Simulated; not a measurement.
`F[SiH2]C[SiH2]F` and `F[SiH2]C[SiH2]Cl` differ in one atom or group.

PBE0-D4/def2-TZVP geometries, multiplicity 1. Each molecule was computed in one conformer, which needn't be the lowest.

| property | `F[SiH2]C[SiH2]F` |
| --- | --- |
| size of the dipole moment (PBE/def2-TZVPP) / D | 0.50 |
| LUMO energy (PBE/def2-TZVPP) / eV | -1.36 |
| zero-point energy (PBE0-D4/def2-TZVP) / kJ/mol | 176.7 |
| HOMO energy (PBE0/def2-TZVPP) / eV | -9.34 |
| HOMO–LUMO gap (B3LYP/def2-TZVPP) / eV | 8.39 |
| LUMO energy (PBE0/def2-TZVPP) / eV | -0.50 |

Task: Give the same properties after the change, and the shifts. (An estimate is asked.)

Result: The calculation gave: 
```
                                      property  `F[SiH2]C[SiH2]Cl`  shift
size of the dipole moment (PBE/def2-TZVPP) / D                0.51   0.01
             LUMO energy (PBE/def2-TZVPP) / eV               -1.43  -0.07
zero-point energy (PBE0-D4/def2-TZVP) / kJ/mol               173.7   -3.0
            HOMO energy (PBE0/def2-TZVPP) / eV               -8.89   0.45
         HOMO–LUMO gap (B3LYP/def2-TZVPP) / eV                7.88  -0.51
            LUMO energy (PBE0/def2-TZVPP) / eV               -0.56  -0.06
```

With PBE0 the HOMO rises by 0.45 eV and the LUMO falls by 0.06 eV, so the gap narrows by about 0.51 eV. PBE moves the HOMO by 0.38 eV and ωB97M-V by 0.47 eV. Dipoles are sizes alone; their direction can turn.

B3LYP here is the variant with VWN-RPA as its local correlation; programs differ in this.

Wall-clock times of runs on species here (11 atoms): PBE0-D4/def2-TZVPP single point (2 runs), 2.2 to 3.2 s each; B97M-V/def2-TZVPP single point (2 runs), 5.5 to 8 s each; wB97M-V/def2-TZVPP single point (2 runs), 7.5 to 12 s each; PBE0-D4/def2-TZVP relaxation (2 runs), 13 to 18 s each; PBE0-D4/def2-TZVP vibrational analysis (2 runs), 99 s to 2.2 min each. They ran on 4 threads of AMD EPYC 9B14 or Arm Neoverse V2. The hosts were shared with other jobs. The program was a development build.
